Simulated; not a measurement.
`SS[SiH]1CO1` + HCl → `Cl[SiH]1CO1` + `SS` at 600 K and 1 bar (ligand exchange at the Si–S bond).

Program: an electronic-structure code. Geometries: PBE0-D4/def2-TZVP. ΔE: electronic, gas phase. CBS: MP2 limit from def2 TZ/QZ plus the TZ coupled-cluster correction, frozen cores. This one scheme is used for every species. One conformer a species, not always the lowest.

| species | CCSD(T)/CBS energy (Eh) | H − E (kJ/mol) | S (J/(mol·K)) |
| --- | --- | --- | --- |
| `SS[SiH]1CO1` | -1200.26782 | 193.8 | 437.9 |
| HCl | -460.38127 | 35.4 | 207.2 |
| `Cl[SiH]1CO1` | -863.91561 | 150.7 | 361.5 |
| `SS` | -796.74576 | 76.7 | 289.3 |

H − E and S are ideal-gas, rigid-rotor, harmonic terms from PBE0-D4/def2-TZVP, for one conformer and one mirror image of each species. 1 Eh = 2625.50 kJ/mol, R = 8.31446 J/(mol·K).

**Question.** By hand: ΔE, ΔH, ΔS and ΔG.

**Answer.** ΔE = (-863.91561) + (-796.74576) − (-1200.26782) − (-460.38127) = -0.01228 Eh = -32.2 kJ/mol. Δ(H − E) = 150.7 + 76.7 − 193.8 − 35.4 = -1.8, so ΔH = -34.0 kJ/mol. ΔS = 361.5 + 289.3 − 437.9 − 207.2 = 5.7 J/(mol·K). ΔG = -34.0 − 600 × (5.7)/1000 = -37.4 kJ/mol.

**Question.** By hand: the equilibrium constant, and the temperature at which ΔG would vanish if ΔH and ΔS stayed fixed.

**Answer.** log₁₀ K = −ΔG/(RT ln 10) = 3.3. ΔH and −TΔS have one sign here, so there is no such temperature. One of them is within its doubt of zero, so this could turn.

The number of gas molecules stays the same, so ΔS is small and ΔH decides. A doubt of 5 kJ/mol in ΔE shifts log₁₀ K by 0.4 here. Other conformers and mirror images would add mixing entropy, several J/(mol·K) or more a flexible species. These are equilibria of isolated gas molecules and say nothing of rates. Largest T1 diagnostic: 0.014 (customary marks: 0.02 for closed shells, 0.045 for open ones).

Wall times of runs on species here (2 to 9 atoms): PBE0-D4/def2-TZVP relaxation (4 runs), 0.65 to 49 s each; PBE0-D4/def2-TZVP vibrational analysis (4 runs), 1.5 s to 2.8 min each. They ran on 2 to 4 threads of Arm Neoverse V1 or Arm Neoverse V2 (where recorded). Some hosts were shared, and the program was a development build.
